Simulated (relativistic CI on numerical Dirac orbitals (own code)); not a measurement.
## What each ingredient does to the levels of Ac LXX

Base calculation: Dirac-Coulomb-Breit CI, orbitals from a KLI potential per configuration, QED by a radiative potential, unscaled Slater integrals.

CI space (outside the closed core [Ne]): 3s2 3p6 3d2, 3s2 3p5 3d3, 3s 3p6 3d3, 3s2 3p6 3d 4s, 3s2 3p6 3d 4p, 3s2 3p6 3d 4d, 3s2 3p5 3d2 4s, 3s2 3p6 3d 4f, 3s2 3p5 3d2 4p, 3s2 3p5 3d2 4d, 3s2 3p6 4s2, 3s 3p6 3d2 4s, 3s2 3p6 4s 4p, 3p6 3d3 4p, 3s 3p6 3d2 4p, 3s2 3p6 3d 5s, 3s2 3p6 3d 5d, 3s2 3p6 3d 5g, 3p6 3d4, 3p5 3d5, 3p5 3d4 4s, 3p6 3d3 4s, 3p5 3d3 4s2, 3s2 3p6 4s 4d, 3s2 3p5 4s2 4d, 3s2 3p6 4p2, 3s2 3p5 4s 4p2, 3s 3p6 3d 4s2, 3s 3p6 4s2 4p, 3s 3p6 4s2 4d. Double excitations out of closed p, d and f shells are left out; levels of such configurations are missing from the list, as are those of other unlisted configurations, and high levels can miss mixing partners. These lack a partner that the ground configuration has and come out too high: 3s2 3p5 3d2 4p, 3s2 3p5 3d2 4d.

The lowest level and the first level of each name with at least 55 % of one term (blank where a level has no safe partner in the second run):

```csv
Level,Base (eV),Shift (eV)
3s2 3p6 3d2 3F_2,0.000,0.000
3s2 3p6 3d2 3P_0,31.791,+0.312
3s2 3p6 3d2 3F_3,175.040,-0.130
3s2 3p6 3d2 1G_4,192.745,-0.052
3s2 3p6 3d2 3P_1,195.587,+0.331
3s2 3p6 3d2 3F_4,360.228,-0.122
3s2 3p6 3d2 1S_0,403.504,+0.158
3s2 3p5 3d3 3I°_7,708.443,-0.703
3s2 3p5 3d3 3P°_1,711.826,-0.654
```

At this charge energies of transitions that change n are usually good to better than 1 %, and those within a shell (Δn = 0) to a few per cent.

(1) One thing was changed in a second run, which moved the levels as shown. Which?
A. non-relativistic limit
B. Breit term removed
C. QED terms removed
D. configuration mixing switched off

## Answers

(1) D. Configuration mixing switched off. Without mixing, levels that were pushed by configurations of the same parity and J return to their single-configuration places.

LS names give the leading component of a level, which can be under half, so a name can repeat, a term be missing and a line seem to break the LS rules.

Cost: of two timed runs behind this, the shorter took 2.7 s of wall time and the longer 2.9 s, on one thread of AMD EPYC 7B13 (Zen 3). The hosts were shared with other jobs, which can slow a run.
